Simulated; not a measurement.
Born–Oppenheimer molecular dynamics of GeH3N (5 atoms, charge 0, multiplicity 1). It starts at the highest image of a converged band. Of that band: Neighbouring images differ by up to 1.3 eV, so the band resolves the path poorly. A vibrational analysis at the climbing image gives one clearly imaginary mode, 1494i cm⁻¹: a first-order saddle point.

Method: RKS PBE0/def2-SVP.

```yaml
ensemble: NVE (velocity Verlet)
time_step: 0.5 fs
steps_asked: 200
starting_velocities_drawn_for: 100 K
seed: 11994
```

Frames 2.5 fs apart, positions in Å, forces in eV/Å.

Velocities at 0.0 fs (Å/ps):

```
N -2.53 -1.49 0.99
Ge 0.38 0.23 -0.17
H -2.47 7.15 -8.73
H 17.51 0.68 -1.90
H -7.49 -3.95 8.78
```

```xyz
5
Properties=species:S:1:pos:R:3:forces:R:3 time_fs=0.0 energy_less_start_eV=0.000 T=100
N -0.118 -0.339 0.039 0.01 -0.04 0.01
Ge 1.433 0.982 -0.100 0.00 -0.01 0.00
H -0.165 -1.106 0.721 0.00 0.02 -0.01
H -0.768 -0.510 -0.725 0.00 0.01 0.00
H -0.332 0.899 0.024 -0.01 0.02 0.00
5
Properties=species:S:1:pos:R:3:forces:R:3 time_fs=2.5 energy_less_start_eV=0.013 T=67
N -0.123 -0.342 0.042 0.40 0.96 -0.08
Ge 1.434 0.983 -0.100 0.06 0.04 0.01
H -0.172 -1.096 0.706 -0.04 -0.61 0.59
H -0.731 -0.510 -0.738 -0.46 -0.15 -0.55
H -0.350 0.887 0.046 0.04 -0.24 0.03
5
Properties=species:S:1:pos:R:3:forces:R:3 time_fs=5.0 energy_less_start_eV=-0.012 T=130
N -0.128 -0.341 0.044 -0.26 0.39 -0.24
Ge 1.435 0.983 -0.100 0.27 0.11 -0.01
H -0.181 -1.115 0.720 -0.07 0.12 -0.07
H -0.715 -0.518 -0.775 0.10 -0.06 0.23
H -0.367 0.861 0.070 -0.04 -0.57 0.08
5
Properties=species:S:1:pos:R:3:forces:R:3 time_fs=7.5 energy_less_start_eV=-0.055 T=243
N -0.134 -0.339 0.045 -0.64 -0.06 -0.28
Ge 1.436 0.984 -0.101 0.71 0.24 -0.07
H -0.194 -1.127 0.731 -0.09 0.72 -0.47
H -0.695 -0.529 -0.802 0.34 -0.04 0.58
H -0.387 0.801 0.099 -0.32 -0.86 0.25
5
Properties=species:S:1:pos:R:3:forces:R:3 time_fs=10.0 energy_less_start_eV=-0.211 T=643
N -0.142 -0.337 0.045 -0.14 0.01 -0.40
Ge 1.438 0.985 -0.101 1.27 0.42 -0.16
H -0.212 -1.102 0.720 -0.15 0.25 0.23
H -0.658 -0.544 -0.800 -0.09 -0.27 -0.28
H -0.428 0.692 0.145 -0.89 -0.41 0.61
5
Properties=species:S:1:pos:R:3:forces:R:3 time_fs=12.5 energy_less_start_eV=-0.374 T=1065
N -0.150 -0.335 0.043 0.60 -0.84 -1.06
Ge 1.441 0.986 -0.102 1.36 0.45 -0.19
H -0.239 -1.064 0.723 -0.17 -0.48 0.83
H -0.625 -0.575 -0.812 -0.15 -0.34 -0.52
H -0.524 0.567 0.227 -1.64 1.20 0.94
5
Properties=species:S:1:pos:R:3:forces:R:3 time_fs=15.0 energy_less_start_eV=-0.625 T=1705
N -0.157 -0.335 0.037 -1.13 0.48 0.00
Ge 1.445 0.988 -0.103 0.94 0.36 -0.09
H -0.275 -1.047 0.766 0.14 -0.07 -0.19
H -0.598 -0.624 -0.848 0.17 -0.08 0.44
H -0.705 0.491 0.357 -0.12 -0.69 -0.17
5
Properties=species:S:1:pos:R:3:forces:R:3 time_fs=17.5 energy_less_start_eV=-0.487 T=1356
N -0.169 -0.334 0.031 -2.96 0.95 1.98
Ge 1.449 0.990 -0.103 0.60 0.33 0.03
H -0.301 -1.036 0.798 0.66 0.04 -1.01
H -0.564 -0.679 -0.862 0.04 0.05 0.67
H -0.893 0.384 0.476 1.65 -1.37 -1.66
5
Properties=species:S:1:pos:R:3:forces:R:3 time_fs=20.0 energy_less_start_eV=-0.504 T=1397
N -0.192 -0.330 0.033 -2.36 0.39 1.88
Ge 1.455 0.992 -0.104 0.45 0.32 0.08
H -0.288 -1.029 0.779 1.09 -0.80 -0.35
H -0.528 -0.732 -0.841 -0.24 -0.06 0.00
H -0.994 0.204 0.503 1.06 0.16 -1.61
5
Properties=species:S:1:pos:R:3:forces:R:3 time_fs=22.5 energy_less_start_eV=-0.542 T=1498
N -0.225 -0.324 0.043 0.40 -1.43 -0.13
Ge 1.460 0.994 -0.105 0.33 0.28 0.10
H -0.211 -1.065 0.738 1.22 -0.75 0.16
H -0.504 -0.787 -0.817 -0.07 -0.03 -0.33
H -1.046 0.037 0.444 -1.88 1.92 0.20
5
Properties=species:S:1:pos:R:3:forces:R:3 time_fs=25.0 energy_less_start_eV=-0.700 T=1900
N -0.258 -0.323 0.053 -0.68 -2.13 0.49
Ge 1.466 0.997 -0.106 0.14 0.13 0.01
H -0.067 -1.136 0.698 0.26 1.02 -0.58
H -0.482 -0.843 -0.810 0.35 0.36 -0.02
H -1.181 -0.034 0.383 -0.06 0.62 0.10
5
Properties=species:S:1:pos:R:3:forces:R:3 time_fs=27.5 energy_less_start_eV=-0.544 T=1504
N -0.294 -0.332 0.064 -1.49 -1.74 0.17
Ge 1.472 1.000 -0.106 -0.14 -0.02 0.00
H 0.092 -1.153 0.631 -0.92 1.61 -0.21
H -0.443 -0.877 -0.805 0.26 0.69 0.01
H -1.320 -0.065 0.331 2.29 -0.54 0.03
```

Of the whole run (100 fs, mean temperature of the second half 957 K): The conserved energy stayed within 0.83 meV per atom of its start (net change 0.83 meV per atom), so the integration is sound. The system heated up, since it started high on the potential surface and ran downhill. A run of 0.1 ps of so small a system gives no equilibrium averages. The orbitals stay closed-shell, which can raise the energy where a bond breaks towards radicals; this wasn't checked here.

Run time: 6.8 min on 1 thread of Arm Neoverse V2, with other jobs on the host, peak memory 0.22 GiB.
